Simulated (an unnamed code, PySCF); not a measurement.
Gas-phase reaction R1 + 0.5 R2 → P1, each structure at its B3LYP-D3(BJ)/def2-TZVP stationary point, reached from a drawn start (curvature not checked).
R1, OTi (SMILES [O]=[Ti]) (charge 0, multiplicity 3):
```xyz
2

Ti    -0.009    -0.018    -0.806
O      0.009     0.018     0.806
```
P1, O2Ti (SMILES [O]=[Ti]=[O]) (charge 0, multiplicity 1):
```xyz
3

Ti     0.00413     0.00548    -0.61205
O      1.35782    -0.00627     0.31518
O     -1.36195     0.00079     0.29687
```
R2, O2 (SMILES O=O) (charge 0, multiplicity 3):
```csv
atom,x (Å),y (Å),z (Å)
O,0.0000,0.0000,0.6022
O,0.0000,0.0000,-0.6022
```

P less R. No zero-point or thermal terms; singlets are restricted closed shells; open shells are unrestricted; no spin–orbit coupling. The spin states of the d-block species are the ones drawn and need not be the lowest.

Cores are frozen in the correlated methods. CBS: X⁻³ extrapolation of the correlation energy, Hartree–Fock from the larger set.

Codes used: unnamed code (Gaussian orbitals); PySCF for the D3/D4 terms. No computed number here is a measurement.

Question: One of these levels gives -4.417 eV for the reaction energy. Which one is it?
A) HF/def2-QZVPP
B) MP2/CBS(def2-TZVPP, def2-QZVPP)
C) BLYP-D4/def2-TZVPP
D) CAM-B3LYP/def2-TZVPP

Answer: B, MP2/CBS(def2-TZVPP, def2-QZVPP). The others give -0.581 (HF/def2-QZVPP), -3.746 (BLYP-D4/def2-TZVPP), -3.222 (CAM-B3LYP/def2-TZVPP)

The unnamed code is an electronic-structure program.
